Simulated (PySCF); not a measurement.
Be(H)(OSiH3) (BeH₄OSi), SMILES [SiH3][O][BeH]. Atoms are numbered in the order given.

```xyz
7

Be     0.0000     0.0000     2.1118
H      0.0000     0.0000     3.4495
O      0.0000     0.0000     0.7015
Si     0.0000     0.0000    -0.9408
H     -1.2187    -0.7036    -1.4457
H      1.2187    -0.7036    -1.4457
H      0.0000     1.4072    -1.4457
```
Charge 0, spin multiplicity 1.

Geometry optimised at PBE-D3(BJ)/def2-TZVP.

All values below come from HF/def2-TZVPD (PySCF).

Mulliken values depend strongly on the basis, most of all with diffuse functions as here. ESP charges are fitted to the potential on shells at 1.4 to 2.0 van der Waals radii. Atomic charges (e):

```csv
atom,ESP fit,IAO,Mulliken,meta-Löwdin
Be1,0.60,1.41,-0.10,1.27
H2,-0.31,-0.55,-0.06,-0.47
O3,-0.40,-1.33,0.02,-1.26
Si4,0.36,1.09,0.26,0.95
H5,-0.09,-0.21,-0.04,-0.17
H6,-0.09,-0.21,-0.04,-0.17
H7,-0.09,-0.21,-0.04,-0.17
```
